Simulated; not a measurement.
Values are calculated unless marked as measured or tabulated.
All-electron atom: Bk3.25+ in [Xe] 4f14 5d10 5f(up 4, down 4) 6p6 6s(up 1, down 0.75) (fractional occupations, a model configuration).

Level of theory: scalar-relativistic Kohn-Sham, BLYP, spin-polarised, spherical densities, point nucleus (a radial shooting solver on a logarithmic mesh with Libxc functionals).

Energy parts (hartree):
| part | energy |
|---|---|
| total | -32076.4449 |
| kinetic | 38748.0824 |
| electron-nucleus | -82031.9033 |
| Hartree | 11727.8159 |
| exchange-correlation | -520.4399 |

Orbitals (lengths in bohr, moments of r in powers of bohr):
| orbital | occ. | eigenvalue (hartree) | <r^2> | <r> |
|---|---|---|---|---|
| 1s up | 1 | -4866.199 | 0.0002237 | 0.01257 |
| 1s down | 1 | -4866.198 | 0.0002237 | 0.01257 |
| 2s up | 1 | -929.7190 | 0.003321 | 0.05275 |
| 2s down | 1 | -929.7185 | 0.003321 | 0.05275 |
| 2p up | 3 | -756.1052 | 0.003069 | 0.04999 |
| 2p down | 3 | -756.1048 | 0.003069 | 0.04999 |
| 3s up | 1 | -239.5566 | 0.02130 | 0.1363 |
| 3s down | 1 | -239.5561 | 0.02130 | 0.1363 |
| 3p up | 3 | -192.0170 | 0.02340 | 0.1419 |
| 3p down | 3 | -192.0166 | 0.02340 | 0.1419 |
| 3d up | 5 | -154.3985 | 0.01958 | 0.1295 |
| 3d down | 5 | -154.3980 | 0.01958 | 0.1295 |
| 4s up | 1 | -63.77029 | 0.09720 | 0.2935 |
| 4s down | 1 | -63.76958 | 0.09720 | 0.2935 |
| 4p up | 3 | -48.29454 | 0.1154 | 0.3188 |
| 4p down | 3 | -48.29376 | 0.1154 | 0.3188 |
| 4d up | 5 | -33.98167 | 0.1250 | 0.3298 |
| 4d down | 5 | -33.98080 | 0.1250 | 0.3298 |
| 4f up | 7 | -19.23207 | 0.1203 | 0.3214 |
| 4f down | 7 | -19.23121 | 0.1203 | 0.3214 |
| 5s up | 1 | -15.39974 | 0.4027 | 0.6003 |
| 5s down | 1 | -15.39836 | 0.4027 | 0.6003 |
| 5p up | 3 | -10.49149 | 0.5175 | 0.6791 |
| 5p down | 3 | -10.48991 | 0.5174 | 0.6791 |
| 5d up | 5 | -5.67118 | 0.7039 | 0.7875 |
| 5d down | 5 | -5.66851 | 0.7034 | 0.7873 |
| 6s up | 1 | -3.15908 | 1.909 | 1.308 |
| 6s down | 0.75 | -3.15194 | 1.910 | 1.308 |
| 6p up | 3 | -1.97688 | 2.923 | 1.615 |
| 6p down | 3 | -1.97117 | 2.929 | 1.617 |
| 5f up | 4 | -1.29757 | 1.598 | 1.151 |
| 5f down | 4 | -1.29263 | 1.600 | 1.152 |

The highest occupied level is 5f down at -35.174 eV. The density falls to 0.001 e/bohr^3 at r = 3.39 bohr. Spin moment in Bohr magnetons: 0.25. Summed over all electrons, <r^2> = 48.86 bohr^2, which gives a Langevin (diamagnetic) susceptibility term of -38.7 x 10^-6 cm^3/mol.

The calculation behind this took 0.42 s (wall time) on one thread (processor not recorded).
